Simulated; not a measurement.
Q: These are the eigenvalues of the occupied orbitals of an atom or ion with whole-number occupations (eV). Calculated with a radial shooting solver on a logarithmic mesh with Libxc functionals: scalar-relativistic Kohn-Sham, LDA (Slater exchange, VWN5 correlation), spin-polarised, spherical densities, finite nucleus; Fermi nuclear charge, rms radius of each element as measured or else 0.836 A^(1/3) + 0.57 fm.

orbital  eigenvalue
1s down   -150021.4
1s up     -150021.3
2s up     -29386.47
2s down   -29386.39
2p up     -23445.09
2p down   -23445.00
3s up     -7799.144
3s down   -7797.876
3p up     -6187.508
3p down   -6186.167
3d up     -5005.097
3d down   -5003.992
4s up     -2239.134
4s down   -2238.212
4p up     -1714.564
4p down   -1713.699
4d up     -1264.257
4d down   -1263.296
4f up     -815.1619
4f down   -813.8399
5s up     -664.6686
5s down   -660.8970
5p up     -492.9309
5p down   -488.4353
5d up     -333.7258
5d down   -328.8784
6s up     -228.1803
6s down   -224.6380
5f up     -182.7435
6p up     -176.6102
6p down   -174.0660

Which element is it, and in what charge state? The configuration may be excited. Open shells, if any, are filled with parallel spins first.

A: Z = 102, nobelium, charge +10: No10+ in [Rn] 5f6. The list shows which subshells hold electrons but not how many an open one holds; the 1s level, -5513.2 hartree, gives Z - s = 105.0 by -(Z - s)^2/2, which with screening and relativity narrows Z to a few neighbours, and the depths of the outer levels then fix element, charge and occupations together.

The run behind this needed 0.3 s of wall time on one thread (processor not recorded).
